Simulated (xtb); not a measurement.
AuCl4 (SMILES [Cl][Au-]([Cl])([Cl])[Cl]), charge -1, singlet, at a GFN2-xTB geometry (such geometries of metal compounds can be far from the true shape).

xtb was given this input:
```
$ xtb mol.xyz --gfn 2 --chrg -1 --alpb dmf --json

# file mol.xyz
5

Au    -0.00000000     0.00000000    -0.00000000
Cl     2.10237282    -0.85465654     0.00310144
Cl     0.85465979     2.10237254    -0.00228057
Cl    -2.10237282     0.85465654    -0.00310144
Cl    -0.85465979    -2.10237254     0.00228057
```

Give the HOMO-LUMO gap at the level xtb with GFN2-xTB with ALPB(dmf).

1.93 eV

Give the partial charges in atom order at the level GFN2-xTB with ALPB(dmf).

Au1 0.47, Cl2 -0.37, Cl3 -0.37, Cl4 -0.37, Cl5 -0.37
